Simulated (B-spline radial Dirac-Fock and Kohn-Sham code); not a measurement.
EELS cross sections of the Ra N7 (4f7/2) edge

System: atomic radium, configuration [Rn] 7s2. The computed values come from a B-spline atomic structure program: the first Born approximation with generalised oscillator strengths from a Dirac-Hartree-Slater potential (longitudinal and transverse terms; continuum final states only, so no white lines or fine structure). The edge is taken at 299.0 eV (tabulated value).

The run's input, task.json:

```json
{"items": [{
  "Z": 88,
  "q": 0,
  "cfg": [[1, 0, 2], [2, 0, 2], [2, 1, 6], [3, 0, 2], [3, 1, 6], [3, 2, 10], [4, 0, 2], [4, 1, 6], [4, 2, 10], [4, 3, 14], [5, 0, 2], [5, 1, 6], [5, 2, 10], [6, 0, 2], [6, 1, 6], [7, 0, 2]],
  "A": 226,
  "rrms": 5.7211,
  "do": "eels",
  "beams": [[80, 5], [80, 10], [80, 20], [80, 50], [100, 20], [100, 50], [120, 5], [120, 20], [120, 100], [200, 5], [200, 50], [300, 5], [300, 20], [300, 50]],
  "edges": {"N7": 299.0}
}]}
```

Command: `python xray2_run.py task.json out`

Partial cross sections σ(β, Δ) in barn, integrated over a window Δ above the edge and up to the collection semi-angle β, for parallel illumination:

```tsv
E₀ (kV)	β (mrad)	Δ = 25 eV	Δ = 50 eV	Δ = 100 eV	Δ = 200 eV	Δ = 300 eV
80	5	213	578	2750	9090	13400
80	10	?	?	?	?	?
80	20	749	1710	7090	24400	37900
80	50	1560	3030	9930	32100	50500
100	20	720	1610	6570	22600	35200
100	50	1400	2720	8820	28400	44900
120	5	216	589	2850	9700	14600
120	20	700	1540	6170	21200	33200
120	100	1390	2660	8360	26500	41900
200	5	218	588	2860	10000	15300
200	50	991	1920	6250	20200	32000
300	5	224	595	2870	10200	15800
300	20	644	1320	4780	16100	25500
300	50	824	1610	5310	17300	27400
```

Problem. Give the row for 80 kV and 10 mrad.

Solution. 401 b for 25 eV, 1030 b for 50 eV, 4820 b for 100 eV, 16500 b for 200 eV, 25200 b for 300 eV.
